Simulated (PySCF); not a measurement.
TiSi2H6NCl3O

TiSi2H6NCl3O is a molecule, neutral, singlet. The structure, one conformer, was relaxed in the gas phase by PBE0-D3(BJ)/def2-SVP. No frequency run checks that it is a minimum.

SMILES: [SiH3]N([SiH3])[O][Ti]([Cl])([Cl])[Cl]

Coordinates in Å:
```
Si1    -1.126    1.243    0.922
N2      0.218    0.272    0.193
Si3     1.297   -0.833    1.139
O4      0.878    0.937   -0.857
Ti5    -0.115   -0.318   -1.763
Cl6     1.384   -1.432   -2.892
Cl7    -1.521   -1.881   -0.991
Cl8    -1.331    0.879   -3.122
H9     -1.759    0.350    1.926
H10    -2.038    1.602   -0.191
H11    -0.535    2.450    1.560
H12     2.328   -0.004    1.821
H13     1.905   -1.768    0.161
H14     0.408   -1.511    2.116
```

Shieldings: GIAO PBE0/pcSseg-1. Shifts are against computed references at the same level: H TMS (σ 31.27 ppm), Si TMS (σ 352.0 ppm). Core levels by delta-SCF with SCAN, pcX-2 on the ionised atom and pcseg-1 elsewhere, spin-free X2C (2p3/2 is the spin-free 2p value less a third of a first-order spin-orbit splitting); from the vacuum level, for chosen atoms.

(1) Give the NMR and core-level values of the distinct atoms.

(2) By CAM-B3LYP/def2-SVPD (TDDFT singlets, Tamm-Dancoff triplets, ionisation by delta-SCF), where does absorption start, and what does vertical ionisation take?

## Answers

(1) 
```tsv
atoms	bonded to	σ (ppm)	δ (ppm)	core level (eV)
Si1 Si3	1 N + 3 H	385.6	-33.6	2p3/2 108.10
N2	1 O + 2 Si + 1 Ti	119.4	-	1s 406.59
O4	1 N + 1 Ti	-189.8	-	1s 538.64
Ti5	3 Cl + 1 N + 1 O	-702.9	-	-
Cl6 Cl8	1 Ti	138.3	-	2p3/2 205.24
Cl7	1 Ti	328.2	-	2p3/2 204.84
H9 H10 H11	1 Si	26.47	4.80	-
H12 H13 H14	1 Si	26.47	4.79	-
```

Values are those of this one static structure, with the three H of a rotating XH3 group averaged; atoms that internal rotation interchanges would show their mean in an NMR spectrum.

(2) The first singlet with intensity lies at 4.02 eV (f 0.011); what lies below it is dark. The lowest singlet lies at 3.82 eV (f 0.000), the strongest of the first 6 at 4.02 eV (f 0.011), the lowest triplet at 3.66 eV; vertical ionisation takes 10.18 eV.

Timing: 3 timed runs behind this (inputs of 14 atoms) needed 82 s to 10 min of wall time each, on one thread of Arm Neoverse V1. Among them: PBE0/pcSseg-1 NMR shielding, 82 s; TDDFT CAM-B3LYP/def2-SVPD, 10 min. The times give a sense of scale, and aren't a controlled comparison. The hosts were shared, so the times are rough.
